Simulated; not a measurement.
Polarisability of the seaborgium ion Sg2+, [Rn] 5f14 6d3 7s1, at imaginary frequency. All-electron calculation, scalar-relativistic Kohn-Sham, LDA (Slater exchange, Perdew-Wang correlation), spin-unpolarised, spherical densities, finite nucleus; Fermi nuclear charge, rms radius 5.97 fm (estimated from 0.836 A^(1/3) + 0.57 fm). Program: a radial shooting solver on a logarithmic mesh with Libxc functionals. Response by self-consistent Sternheimer equations with the Hartree and adiabatic LDA kernel, the relativistic mass of each level held fixed and spin-orbit coupling left out.

w (hartree),alpha1(iw) (bohr^3)
0.00266,21.44
0.0143,21.41
0.0360,21.26
0.0697,20.79
0.118,19.72
0.186,17.79
0.280,15.03
0.413,11.86
0.605,8.822
0.892,6.220
1.35,4.130
2.12,2.512
3.59,1.327
6.94,0.5381
17.5,0.1243

Static values: alpha1 = 21.44 bohr^3 (3.177 angstrom^3; uncoupled 36.44). C6 = 180.3, triple-dipole C9 = 2569 atomic units. One-pole (London) frequency 4 C6 / (3 alpha1^2) = 0.523 hartree, against 0.753 for minus the highest occupied eigenvalue.

The calculation behind this needed 1.3 s on one thread (processor not recorded).
